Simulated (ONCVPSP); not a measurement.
Scattering properties, ONCV potential for Be (Z = 4)

```json
{
  "Element": "beryllium",
  "Generator": "ONCVPSP 4.0.1",
  "Type": "optimised norm-conserving Vanderbilt (ONCV)",
  "Functional": "LDA (Perdew-Wang 92)",
  "Relativity": "scalar-relativistic",
  "Frozen core": "[He]",
  "Valence charge": "2",
  "Reference configuration": "2s2",
  "Partial waves": "2s: rc 2.10 bohr, ncon 3, nbas 7, qcut 3.9 1/bohr, 3 projectors, debl 0.7 Ha; p scattering state at 0.2 Ha: rc 1.80 bohr, ncon 4, nbas 8, qcut 5.2 1/bohr, 3 projectors, debl 2.5 Ha",
  "Local potential": "polynomial inside 1.70 bohr (lpopt 4, dvloc0 3 Ha)",
  "Core correction": "none"
}
```

In the p channel the program set the typed energies aside and used 0.050, 2.550, 5.050 Ha.

The phase is arctan(r·R′/R) of the radial function R(r), unwrapped; energies in Ha, scanned from -2 to 5 Ha. A pole is an energy at which the radial function vanishes at the test radius. The pseudo phase is shifted by a multiple of π to meet the all-electron one at the reference energy, and phase errors are pseudo minus all-electron; the curves can meet again beyond the range given. Levels narrower than the energy grid can be missing from the lists of poles.

Problem. For each channel, where are the poles, and over which energies does the pseudopotential scatter like the atom?

Solution.

```
channel  radius (bohr)  reference energy (Ha)  poles, all-electron  poles, pseudo  unbroken range about the reference energy with phases within 0.05 rad  phase error 1 Ha above the reference energy (rad)
      s           2.13                  -0.21                 0.91           0.91                                                        the whole range                                             +0.000
      p           1.82                   0.05                 1.22           1.22                                                        the whole range                                             -0.000
```

Phases in the p channel:

| E (Ha) | all-electron | pseudo |
| --- | --- | --- |
| -1.98 | 1.162 | 1.162 |
| -1.80 | 1.131 | 1.131 |
| -1.62 | 1.092 | 1.092 |
| -1.44 | 1.044 | 1.044 |
| -1.26 | 0.982 | 0.982 |
| -1.08 | 0.898 | 0.898 |
| -0.90 | 0.782 | 0.782 |
| -0.72 | 0.613 | 0.613 |
| -0.54 | 0.363 | 0.363 |
| -0.36 | 0.010 | 0.010 |
| -0.18 | -0.398 | -0.398 |
| 0.00 | -0.754 | -0.754 |
| 0.18 | -1.009 | -1.009 |
| 0.36 | -1.183 | -1.183 |
| 0.54 | -1.305 | -1.305 |
| 0.72 | -1.396 | -1.396 |
| 0.90 | -1.468 | -1.468 |
| 1.08 | -1.528 | -1.528 |
| 1.26 | -1.582 | -1.582 |
| 1.44 | -1.632 | -1.632 |
| 1.62 | -1.682 | -1.682 |
| 1.80 | -1.735 | -1.735 |
| 1.98 | -1.796 | -1.796 |
| 2.16 | -1.870 | -1.870 |
| 2.34 | -1.968 | -1.968 |
| 2.52 | -2.108 | -2.108 |
| 2.70 | -2.329 | -2.329 |
| 2.88 | -2.691 | -2.691 |
| 3.06 | -3.203 | -3.203 |
| 3.24 | -3.681 | -3.681 |
| 3.42 | -3.993 | -3.993 |
| 3.60 | -4.181 | -4.181 |
| 3.78 | -4.301 | -4.301 |
| 3.96 | -4.384 | -4.383 |
| 4.14 | -4.443 | -4.443 |
| 4.32 | -4.489 | -4.489 |
| 4.50 | -4.526 | -4.526 |
| 4.68 | -4.556 | -4.556 |
| 4.86 | -4.581 | -4.581 |

Timing: the ONCVPSP run behind this took 2.3 s of wall time on one thread (processor not recorded).
